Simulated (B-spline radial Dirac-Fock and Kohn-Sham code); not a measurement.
**Compton profile of U⁵⁰⁺**

System: U⁵⁰⁺ in the configuration [Kr] 4d6.

Method: the impulse approximation on Dirac-Fock orbitals of the configuration average with a finite nucleus. Computed with a radial finite-basis atomic code. pz is in atomic units of momentum; subshell profiles are per electron, for a selection of subshells; open shells are spread over both j values by their weights.

```tsv
pz	J total	J 3p1/2	J 4p1/2	J 4d3/2	J 4d5/2
0	1.639	0.0335	0.0642	0.0501	0.0512
0.5	1.636	0.0335	0.0642	0.0501	0.0512
0.6	1.634	0.0335	0.0642	0.0501	0.0512
0.8	1.630	0.0335	0.0642	0.0501	0.0512
1	1.625	0.0335	0.0642	0.0501	0.0512
1.2	1.619	0.0335	0.0641	0.0501	0.0512
1.4	1.612	0.0335	0.0640	0.0501	0.0512
1.6	1.603	0.0335	0.0639	0.0501	0.0512
1.8	1.593	0.0335	0.0637	0.0501	0.0512
2	1.582	0.0335	0.0634	0.0501	0.0511
2.5	1.550	0.0334	0.0624	0.0500	0.0511
3	1.510	0.0333	0.0607	0.0499	0.0509
4	1.409	0.0330	0.0549	0.0489	0.0498
5	1.287	0.0325	0.0464	0.0466	0.0472
7	1.023	0.0302	0.0265	0.0368	0.0366
10	0.7082	0.0242	0.00856	0.0170	0.0162
15	0.4343	0.0119	0.00568	0.00343	0.00340
20	0.2772	0.00431	0.00326	0.00285	0.00297
30	0.1201	0.00127	0.000437	0.00135	0.00126
40	0.05910	0.00119	0.000345	0.000385	0.000331
60	0.01964	0.000521	0.000172	3.35e-05	2.48e-05
100	0.004641	7.04e-05	2.33e-05	< 1e-6	< 1e-6
```

J(0) = 1.639. The 4p3/2 subshell gives the largest part, 17 %.

Mean momentum ⟨p⟩ by subshell (a.u.): 1s1/2 111, 2s1/2 39.6, 2p1/2 51.3, 2p3/2 41.3, 3s1/2 19.9, 3p1/2 23.6, 3p3/2 20.7, 3d3/2 24.8, 3d5/2 23.9, 4s1/2 11.9, 4p1/2 13.3, 4p3/2 12.2, 4d3/2 13.9, 4d5/2 13.5.
